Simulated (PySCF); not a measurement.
Isomers of C5H5NO, one GFN2-xTB conformer each. Single-point energies are computed at PBE0/pcSseg-1 (PySCF, gas phase, no added dispersion term), electronic only.

| SMILES | GFN2-xTB relative energy (kcal/mol) |
| --- | --- |
| Oc1cccnc1 | 0.0 |
| [H]/N=C\c1ccco1 | 18.4 |
| N#C[C@@H]1C=COC1 | 30.6 |

Conformers: `[OH:1][c:2]1[cH:3][cH:4][cH:5][n:6][cH:7]1` with H–O1–C2–C3 180°; `[H]/[N:1]=[CH:2]\[c:3]1[cH:4][cH:5][cH:6][o:7]1` with N1–C2–C3–C4 0°.

Question: What does PBE0/pcSseg-1 give for the same structures?

Answer: 
```json
{"SMILES": "Oc1cccnc1", "PBE0/pcSseg-1 E (Eh)": "-323.09830", "PBE0/pcSseg-1 (kcal/mol)": "0.0", "GFN2-xTB (kcal/mol)": "0.0", "point group": "Cs"}
{"SMILES": "[H]/N=C\\c1ccco1", "PBE0/pcSseg-1 E (Eh)": "-323.06252", "PBE0/pcSseg-1 (kcal/mol)": "22.4", "GFN2-xTB (kcal/mol)": "18.4", "point group": "Cs"}
{"SMILES": "N#C[C@@H]1C=COC1", "PBE0/pcSseg-1 E (Eh)": "-323.05025", "PBE0/pcSseg-1 (kcal/mol)": "30.2", "GFN2-xTB (kcal/mol)": "30.6", "point group": "C1"}
```

Both levels put the same isomer lowest; measured from each level's own lowest isomer, the values differ by up to 4.0 kcal/mol ([H]/N=C\c1ccco1: 18.4 against 22.4). As drawn, the lowest has an aromatic ring and an O–H bond, which the highest lacks; the highest has a C≡N group and a C=C bond outside aromatic rings, which the lowest lacks.

Question: Which frontier levels, dipoles and rotational constants go with these structures?

Answer: 
```json
{"SMILES": "Oc1cccnc1", "HOMO (eV, PBE0/pcSseg-1)": "-6.99", "LUMO (eV)": "-0.78", "dipole (D)": "1.30", "A, B, C (MHz)": "5906, 2713, 1859"}
{"SMILES": "[H]/N=C\\c1ccco1", "HOMO (eV, PBE0/pcSseg-1)": "-6.87", "LUMO (eV)": "-1.37", "dipole (D)": "3.27", "A, B, C (MHz)": "8139, 2066, 1648"}
{"SMILES": "N#C[C@@H]1C=COC1", "HOMO (eV, PBE0/pcSseg-1)": "-6.99", "LUMO (eV)": "0.02", "dipole (D)": "3.45", "A, B, C (MHz)": "6402, 2100, 1804"}
```

Timing: 3 timed runs behind this (PBE0/pcSseg-1 NMR shielding; inputs of 12 atoms) took 10 to 16 s of wall time each, on one thread (processor not recorded).
